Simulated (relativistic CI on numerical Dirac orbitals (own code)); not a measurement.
Energy levels of Mt⁷³⁺

Calculated at this level of theory: Dirac-Coulomb-Breit CI, orbitals from a KLI potential per configuration, QED by a radiative potential, unscaled Slater integrals (own radial code, finite nucleus).

Configuration list (outside the closed core [Ar] 3d10): 4s2.4p6, 4s2.4p5.4d, 4s2.4p5.4f, 4s.4p6.4d, 4s.4p6.4f, 4s2.4p5.5s, 4p6.4d.4f, 4s2.4p5.5p, 4s2.4p5.5d, 4s.4p6.5s, 4s2.4p5.5f, 4s2.4p5.5g, 4s.4p6.5p, 4s2.4p5.6s, 4p6.4f.5s, 4s.4p6.5d, 4s2.4p5.6p, 4s.4p6.5f, 4s.4p6.5g, 4s2.4p5.6d, 4s2.4p5.6f, 4p6.4d2, 4p5.4d3, 4p5.4d2.4f, 4p5.4d2.5s, 4p5.4d2.5p, 4p6.4f2, 4p5.4d.4f2, 4p5.4f3, 4p5.4f2.5s, 4p5.4f2.5p, 4p6.4d.5s, 4p5.4d.4f.5s, 4p5.4d.5s2, 4p5.4d.5s.5p. Double excitations out of closed p, d and f shells are left out; levels of such configurations are missing from the list, as are those of other unlisted configurations, and high levels can miss mixing partners. These lack a partner that the ground configuration has and come out too high: 4s2.4p5.5d, 4s2.4p5.5f, 4s2.4p5.5g, 4s2.4p5.6s, 4s2.4p5.6p.

| No. | Configuration | Term | J | E (eV) | % | Next component (%) | Landé g | jj configuration (%) |
| --- | --- | --- | --- | --- | --- | --- | --- | --- |
| 1 | 4s2.4p6 | 1S | 0 | 0.00 | 100 |  |  | closed (100) |
| 2 | 4s2.4p5.4d | 3P° | 0 | 279.99 | 100 |  |  | 4p3/2^3 4d3/2 (100) |
| 3 | 4s2.4p5.4d | 3P° | 1 | 290.89 | 62 | 35 3D° | 1.117 | 4p3/2^3 4d3/2 (99) |
| 4 | 4s2.4p5.4d | 3F° | 3 | 292.90 | 54 | 39 1F° | 1.055 | 4p3/2^3 4d3/2 (100) |
| 5 | 4s2.4p5.4d | 3D° | 2 | 295.67 | 53 | 19 1D° | 1.057 | 4p3/2^3 4d3/2 (100) |
| 6 | 4s2.4p5.4d | 3F° | 4 | 430.91 | 100 |  | 1.237 | 4p3/2^3 4d5/2 (100) |
| 7 | 4s2.4p5.4d | 1D° | 2 | 435.44 | 47 | 42 3P° | 1.197 | 4p3/2^3 4d5/2 (100) |
| 8 | 4s2.4p5.4d | 3D° | 3 | 444.51 | 70 | 28 1F° | 1.224 | 4p3/2^3 4d5/2 (100) |
| 9 | 4s2.4p5.4d | 1P° | 1 | 475.29 | 59 | 24 3P° | 1.020 | 4p3/2^3 4d5/2 (99) |
| 10 | 4s2.4p5.4f | 3D | 1 | 766.58 | 100 |  | 0.489 | 4p3/2^3 4f5/2 (100) |
| 11 | 4s2.4p5.4f | 3G | 4 | 775.61 | 54 | 42 1G | 1.024 | 4p3/2^3 4f5/2 (100) |
| 12 | 4s2.4p5.4f | 3D | 2 | 777.04 | 53 | 43 3F | 0.932 | 4p3/2^3 4f5/2 (97) |
| 13 | 4s2.4p5.4f | 3F | 3 | 781.70 | 51 | 23 3G | 0.988 | 4p3/2^3 4f5/2 (100) |
| 14 | 4s2.4p5.4f | 3G | 5 | 817.59 | 100 |  | 1.188 | 4p3/2^3 4f7/2 (100) |
| 15 | 4s2.4p5.4f | 1F | 3 | 823.44 | 44 | 41 3D | 1.129 | 4p3/2^3 4f7/2 (100) |
| 16 | 4s2.4p5.4f | 3F | 4 | 829.56 | 71 | 25 1G | 1.168 | 4p3/2^3 4f7/2 (100) |
| 17 | 4s2.4p5.4f | 1D | 2 | 830.07 | 63 | 25 3D | 0.992 | 4p3/2^3 4f7/2 (97) |
| 18 | 4s2.4p5.4d | 3F° | 2 | 1079.29 | 74 | 21 1D° | 0.752 | 4p1/2 4p3/2^4 4d3/2 (100) |
| 19 | 4s2.4p5.4d | 3D° | 1 | 1111.85 | 47 | 38 1P° | 0.826 | 4p1/2 4p3/2^4 4d3/2 (100) |
| 20 | 4s2.4p5.4d | 3P° | 2 | 1225.32 | 47 | 36 3D° | 1.274 | 4p1/2 4p3/2^4 4d5/2 (100) |
| 21 | 4s2.4p5.4d | 3F° | 3 | 1229.63 | 44 | 34 1F° | 1.098 | 4p1/2 4p3/2^4 4d5/2 (100) |
| 22 | 4s.4p6.4d | 3D | 1 | 1313.11 | 100 |  | 0.487 | 4s 4d3/2 (100) |
| 23 | 4s.4p6.4d | 3D | 2 | 1319.51 | 66 | 34 1D | 1.095 | 4s 4d3/2 (99) |
| 24 | 4s.4p6.4d | 3D | 3 | 1455.07 | 99 |  | 1.318 | 4s 4d5/2 (99) |
| 25 | 4s.4p6.4d | 1D | 2 | 1469.50 | 66 | 33 3D | 1.044 | 4s 4d5/2 (99) |
| 26 | 4s2.4p5.4f | 3G | 3 | 1564.26 | 73 | 19 1F | 0.813 | 4p1/2 4p3/2^4 4f5/2 (100) |
| 27 | 4s2.4p5.4f | 3F | 2 | 1576.76 | 44 | 34 1D | 0.878 | 4p1/2 4p3/2^4 4f5/2 (99) |
| 28 | 4s2.4p5.4f | 3D | 3 | 1612.93 | 53 | 30 3F | 1.192 | 4p1/2 4p3/2^4 4f7/2 (99) |
| 29 | 4s2.4p5.4f | 3G | 4 | 1613.71 | 41 | 34 1G | 1.072 | 4p1/2 4p3/2^4 4f7/2 (100) |
| 30 | 4s.4p6.4f | 3F° | 2 | 1796.86 | 100 |  | 0.655 | 4s 4f5/2 (100) |

Energies count from the lowest computed level; ° marks odd parity. Filled j subshells are mostly left out of the jj labels.

The mean weight of the leading LS term, summed over parents, in these 30 levels is 68 %, and that of the leading jj configuration (from the same eigenvectors) 99 %, so jj coupling describes them better and the LS labels are nominal.

At this charge energies of transitions that change n are usually good to better than 1 %, and those within a shell (Δn = 0) to a few per cent.

LS names give the leading component of a level, which can be under half, so a name can repeat, a term be missing and a line seem to break the LS rules.

Timing: the run behind this took 4.7 s on one thread of Arm Neoverse V1. The host was shared, so the time is rough.
